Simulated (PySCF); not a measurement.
## How the method moves the HOMO and LUMO of `CN[SiH2]SC`

Compound: C₂H₉NSSi.
Geometry (PBE0-D3(BJ)/def2-SVP, Å), atoms numbered from 1 in this order:
```xyz
14
C2H9NSSi angstrom
C      1.8160   -0.5741    0.5721
N      0.8329   -0.2478   -0.4325
Si     0.1117    1.2985   -0.6963
S     -1.9271    1.0566   -1.2951
C     -2.5350    0.0225    0.0776
H      2.8538   -0.5913    0.1890
H      1.6152   -1.5554    1.0355
H      1.7838    0.1738    1.3795
H      0.7382   -0.9417   -1.1666
H      0.2809    2.0248    0.6005
H      0.6731    2.1322   -1.8057
H     -2.7818    0.6365    0.9553
H     -1.7811   -0.7292    0.3501
H     -3.4435   -0.4863   -0.2711
```

Basis pcSseg-1 throughout (PySCF), one geometry. One conformer (not necessarily the lowest) at the PBE0-D3(BJ)/def2-SVP geometry, without solvent, vibrations or thermal averaging.

Task: How do the orbital energies, the gap and the dipole change with the method?

Result: 
| method | kind | HOMO (eV) | LUMO (eV) | gap (eV) | μ (D) | SCF cycles |
| --- | --- | --- | --- | --- | --- | --- |
| BLYP | GGA | -5.35 | -0.02 | 5.33 | 2.40 | 14 |
| B97-D | GGA | -5.50 | -0.01 | 5.49 | 2.46 | 14 |
| OPBE | GGA | -5.50 | 0.02 | 5.52 | 2.53 | 15 |
| PBE | GGA | -5.50 | -0.14 | 5.36 | 2.49 | 14 |
| KT2 | GGA | -5.60 | -0.30 | 5.29 | 2.45 | 15 |
| LDA | LDA | -5.60 | -0.33 | 5.27 | 2.56 | 13 |
| KT3 | GGA | -5.61 | -0.23 | 5.37 | 2.38 | 14 |
| BP86 | GGA | -5.61 | -0.18 | 5.43 | 2.53 | 13 |
| B3LYP | global hybrid | -6.54 | 0.53 | 7.07 | 2.47 | 12 |
| B97-2 | global hybrid | -6.55 | 0.76 | 7.32 | 2.54 | 12 |
| PBE0 | global hybrid | -6.80 | 0.77 | 7.56 | 2.57 | 12 |
| mPW1PW91 | global hybrid | -6.83 | 0.78 | 7.61 | 2.56 | 12 |
| BHandHLYP | global hybrid | -7.88 | 1.63 | 9.51 | 2.54 | 12 |
| CAM-B3LYP | range-separated hybrid | -8.10 | 1.77 | 9.86 | 2.52 | 12 |
| wB97X-D | range-separated hybrid | -8.66 | 2.56 | 11.22 | 2.64 | 12 |
| LC-wPBE | range-separated hybrid | -9.50 | 3.02 | 12.51 | 2.65 | 13 |
| HF | Hartree–Fock | -9.60 | 3.88 | 13.48 | 2.67 | 10 |

The HOMO spans 4.25 eV, from BLYP down to HF, and the gap runs from 5.27 eV (LDA) to 13.48 eV (HF). Over the methods BLYP (0 %), B97-D (0 %), OPBE (0 %), PBE (0 %), KT2 (0 %), LDA (0 %), KT3 (0 %), BP86 (0 %), B3LYP (20 %), B97-2 (21 %), PBE0 (25 %), mPW1PW91 (25 %), BHandHLYP (50 %), HF (100 %), a straight line through the gap against the share of exact exchange rises by 0.82 eV for each 10 % (correlation coefficient 0.999). The dipole ranges from 2.38 D (KT3) to 2.67 D (HF). This basis has no diffuse functions.

Time and hardware: 17 timed runs behind this (inputs of 14 atoms) took 6 to 22 s of wall time each (median 16 s), on one thread of Arm Neoverse V1. Among them: HF/pcSseg-1 NMR shielding, 6 s; mPW1PW91/pcSseg-1 NMR shielding, 11 s; LDA/pcSseg-1 NMR shielding, 14 s; BLYP/pcSseg-1 NMR shielding, 18 s; PBE/pcSseg-1 NMR shielding, 18 s; LC-wPBE/pcSseg-1 NMR shielding, 22 s. This isn't a like-for-like benchmark. The hosts were shared with other jobs, which can slow a run.
